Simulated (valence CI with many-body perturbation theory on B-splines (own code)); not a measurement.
The numbers below are computed, except where a source is named.
Level structure of Og79+

Method: relativistic CI+MBPT: three valence electrons over a frozen Dirac-Fock core [Kr], a basis of 7 s, 7 p, 8 d, 6 f, 4 g, 1 h functions for each j, with the one-electron correlation potential Σ1, the two-electron term Σ2, the three-electron term Σ3, Breit, model QED; selected CI, second order for the rest, scaled by the run's own slope (own B-spline code, finite nucleus).

No measured spectrum was set against this ion. As an estimate, large intervals hold to a few tenths of a per cent, small ones and those within an open d or f shell to about a per cent. Only levels of the ground parity were solved; by the run's estimate the other parity begins above the list, which can be wrong where configurations are misplaced. The start configuration was taken from a lighter ion of the sequence.

Levels 1 to 7 of 7, with energies above the lowest level, (4d3/2^3) J=3/2. "Leading %" is the weight of the configuration and term that name the level; weights of strongly mixed levels are sums over their largest components and can fall short, so below about 35 % the name and the second component can differ from the true leading terms, or belong to a minority configuration. In the jj column 3d3/2^4 stands for four electrons in 3d with j = 3/2.

```json
{"No.": "1", "Configuration": "4d³", "Term": "²D", "J": "3/2", "E (eV)": "0.00", "Leading %": "44", "Second component": "36 % 4d³ ⁴F", "g": "0.767", "Leading jj": "4d3/2^3 (100 %)"}
{"No.": "2", "Configuration": "4d³", "Term": "⁴F", "J": "5/2", "E (eV)": "200.99", "Leading %": "76", "Second component": "21 % 4d³ ²D", "g": "1.058", "Leading jj": "4d3/2^2 4d5/2 (100 %)"}
{"No.": "3", "Configuration": "4d³", "Term": "⁴P", "J": "3/2", "E (eV)": "204.91", "Leading %": "38", "Second component": "35 % 4d³ ⁴F", "g": "1.138", "Leading jj": "4d3/2^2 4d5/2 (100 %)"}
{"No.": "4", "Configuration": "4d³", "Term": "²H", "J": "9/2", "E (eV)": "208.42", "Leading %": "51", "Second component": "40 % 4d³ ²G", "g": "1.012", "Leading jj": "4d3/2^2 4d5/2 (100 %)"}
{"No.": "5", "Configuration": "4d³", "Term": "²G", "J": "7/2", "E (eV)": "209.20", "Leading %": "50", "Second component": "27 % 4d³ ²F", "g": "1.021", "Leading jj": "4d3/2^2 4d5/2 (100 %)"}
{"No.": "6", "Configuration": "4d³", "Term": "⁴P", "J": "1/2", "E (eV)": "209.22", "Leading %": "55", "Second component": "45 % 4d³ ²P", "g": "1.745", "Leading jj": "4d3/2^2 4d5/2 (100 %)"}
{"No.": "7", "Configuration": "4d³", "Term": "²D", "J": "5/2", "E (eV)": "227.97", "Leading %": "55", "Second component": "25 % 4d³ ²F", "g": "1.181", "Leading jj": "4d3/2^2 4d5/2 (100 %)"}
```

The ionisation energy to 4d² ³F2 of the next ion comes out as 6603.8 eV. All 7 levels together are meant to be complete up to 237.09 eV.

Cost: the calculation behind this took 52 s (wall time) on one thread of Arm Neoverse N1. The host was shared, so the time is rough.
